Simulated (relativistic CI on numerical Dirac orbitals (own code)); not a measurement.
Hyperfine structure of Th XVII, mass number 229

Computed by Dirac-Coulomb-Breit CI, KLI orbitals optimised for each configuration, a model potential for QED, unscaled Slater integrals (own radial code, finite nucleus).

Configurations in the expansion (outside the closed core [Kr] 4d10 4f14): 5s²5p⁶5d⁶, 5s²5p⁶5d⁵5f, 5s²5p⁵5d⁷, 5s²5p⁶5d⁵6s, 5s²5p⁴5d⁸, 5s²5p⁶5d⁵5g, 5s²5p⁶5d⁵6p, 5s²5p⁶5d⁴6s², 5s5p⁶5d⁷, 5s²5p⁶5d⁴5f6s, 5s²5p⁶5d⁵6d, 5p⁶5d⁸, 5s²5p⁶5d⁵7s, 5s5p⁶5d⁵6s², 5s5p⁶5d⁶6s, 5p⁶5d⁷6s. Levels of other configurations are missing.

Nuclear spin I = 5/2, μ = 0.46 μN, Q = 3.11 b (tables of Stone and Pyykkö). The electronic factors are computed for point nuclear moments, without core polarisation or the Bohr-Weisskopf and QED corrections.

```csv
Level,E (cm⁻¹),A (MHz),B (MHz)
5s²5p⁶5d⁶ ⁵D3,50326.3,224.1,1120
5s²5p⁶5d⁶ ⁵D1,57024.2,457.9,-6980
5s²5p⁶5d⁶ ³G5,72303.8,806.8,10900
5s²5p⁶5d⁶ ³H6,74352.1,907.6,-20800
```

Levels with J = 0, under 50 % of one LS term, or S terms without an open s electron are left out. Small factors come from cancelling terms and can be off by tens of per cent or more.

At this charge energies of transitions that change n are usually good to better than 1 %, and those within a shell (Δn = 0) to a few per cent. Terms inside the open d or f shell come out 10 to 20 % too wide with unscaled integrals.

Q: Give the hyperfine levels of 5s²5p⁶5d⁶ ⁵D1 relative to its centre of gravity.

A: With K = F(F + 1) − I(I + 1) − J(J + 1), E = AK/2 + B[¾K(K + 1) − I(I + 1)J(J + 1)]/[2I(2I − 1)J(2J − 1)]: F = 3/2: -6488, F = 5/2: 5125, F = 7/2: -600 MHz.

LS names give the leading component of a level, which can be under half, so a name can repeat, a term be missing and a line seem to break the LS rules.

Timing: the calculation behind this took 6.7 s (wall time) on one thread (processor not recorded).
